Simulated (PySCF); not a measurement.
CH, charge +1, singlet, geometry from GFN2-xTB (a state made from the parent by changing its charge); CCSD(T)/aug-cc-pVTZ in PySCF.

PySCF was given this input:
```python
from pyscf import gto, scf, cc

mol = gto.M(
    atom='''
C    -0.00000000   -0.00000000   -0.17147693
H     0.00000000    0.00000000    1.02886157
''',
    basis='aug-cc-pvtz',
    charge=1,
    verbose=4,
    max_memory=1800,
)

mf = scf.RHF(mol)
mf.kernel()

mycc = cc.CCSD(mf, frozen=1)
mycc.kernel()
et = mycc.ccsd_t()
print('E(CCSD(T)) = %.10f' % (mycc.e_tot + et))
```

Output, abridged:

```
PySCF version 2.14.0

[INPUT] verbose = 4
[INPUT] num. atoms = 2
[INPUT] num. electrons = 6
[INPUT] charge = 1
[INPUT] spin (= nelec alpha-beta = 2S) = 0
[INPUT] symmetry False subgroup None
[INPUT] Mole.unit = angstrom
[INPUT] Symbol           X                Y                Z      unit          X                Y                Z       unit  Magmom
[INPUT]  1 C      0.000000000000   0.000000000000  -0.171476930000 AA    0.000000000000   0.000000000000  -0.324044434381 Bohr   0.0
[INPUT]  2 H      0.000000000000   0.000000000000   1.028861570000 AA    0.000000000000   0.000000000000   1.944266587390 Bohr   0.0

nuclear repulsion = 2.64513990471854
number of shells = 22
number of NR pGTOs = 83
number of NR cGTOs = 69
basis = aug-cc-pvtz
ecp = {}

******** <class 'pyscf.scf.hf.RHF'> ********
method = RHF
initial guess = minao
damping factor = 0
level_shift factor = 0
DIIS = <class 'pyscf.scf.diis.CDIIS'>
diis_start_cycle = 1
diis_space = 8
diis_damp = 0
SCF conv_tol = 1e-09
SCF conv_tol_grad = None
SCF max_cycles = 50
direct_scf = True
direct_scf_tol = 1e-13
Set gradient conv threshold to 3.16228e-05
Initial guess from minao.
init E= -37.877570113443
  HOMO = -0.259428201709124  LUMO = -0.067774727327811  gap/eV = 5.21516
cycle= 1 E= -37.7994921107504  delta_E= 0.0781  |g|= 0.482  |ddm|= 0.81
  HOMO = -0.940773738589787  LUMO = -0.461468106913439  gap/eV = 13.04257
cycle= 2 E= -37.9014132370102  delta_E= -0.102  |g|= 0.0932  |ddm|= 0.544
  HOMO = -0.867484466601722  LUMO = -0.337253177647878  gap/eV = 14.42833
cycle= 3 E= -37.9037923430494  delta_E= -0.00238  |g|= 0.0221  |ddm|= 0.108
  HOMO = -0.864781737784353  LUMO = -0.329009064098088  gap/eV = 14.57912
cycle= 4 E= -37.904078490905  delta_E= -0.000286  |g|= 0.00377  |ddm|= 0.0417
  HOMO = -0.865120713943234  LUMO = -0.3291906960835  gap/eV = 14.58340
cycle= 5 E= -37.9040881493691  delta_E= -9.66e-06  |g|= 0.000487  |ddm|= 0.00653
  HOMO = -0.86520165818777  LUMO = -0.329184635773045  gap/eV = 14.58577
cycle= 6 E= -37.9040882901351  delta_E= -1.41e-07  |g|= 3.81e-05  |ddm|= 0.00128
  HOMO = -0.865201626102408  LUMO = -0.329187596469795  gap/eV = 14.58568
cycle= 7 E= -37.9040882909273  delta_E= -7.92e-10  |g|= 5.78e-06  |ddm|= 0.000102
  HOMO = -0.865200878502099  LUMO = -0.329186916191358  gap/eV = 14.58568
Extra cycle  E= -37.9040882909442  delta_E= -1.69e-11  |g|= 1.94e-06  |ddm|= 7.68e-06
converged SCF energy = -37.9040882909442

******** <class 'pyscf.cc.ccsd.CCSD'> ********
CC2 = 0
CCSD nocc = 2, nmo = 68
frozen orbitals 1
max_cycle = 50
direct = 0
conv_tol = 1e-07
conv_tol_normt = 1e-05
diis_space = 6
diis_start_cycle = 0
diis_start_energy_diff = 1e+09
Init t2, MP2 energy = -37.990503374488  E_corr(MP2) -0.0864150835437337
Init E_corr(CCSD) = -0.0864150835452463
cycle = 1  E_corr(CCSD) = -0.103692033095088  dE = -0.0172769495  norm(t1,t2) = 0.0494075
cycle = 2  E_corr(CCSD) = -0.109882957706525  dE = -0.00619092461  norm(t1,t2) = 0.0270314
cycle = 3  E_corr(CCSD) = -0.116249070232676  dE = -0.00636611253  norm(t1,t2) = 0.0163938
cycle = 4  E_corr(CCSD) = -0.11601848542271  dE = 0.00023058481  norm(t1,t2) = 0.00419316
cycle = 5  E_corr(CCSD) = -0.116026621637925  dE = -8.13621522e-06  norm(t1,t2) = 0.00145532
cycle = 6  E_corr(CCSD) = -0.116065384297647  dE = -3.87626597e-05  norm(t1,t2) = 0.000582762
cycle = 7  E_corr(CCSD) = -0.116040967522209  dE = 2.44167754e-05  norm(t1,t2) = 0.000129261
cycle = 8  E_corr(CCSD) = -0.116045290991526  dE = -4.32346932e-06  norm(t1,t2) = 2.73681e-05
cycle = 9  E_corr(CCSD) = -0.11604477795806  dE = 5.13033466e-07  norm(t1,t2) = 6.18713e-06
cycle = 10  E_corr(CCSD) = -0.116044713738068  dE = 6.4219992e-08  norm(t1,t2) = 1.85281e-06
CCSD converged
E(CCSD) = -38.02013300468229  E_corr = -0.116044713738068
CCSD(T) correction = -0.00227511940344353
E(CCSD(T)) = -38.0224081241
```
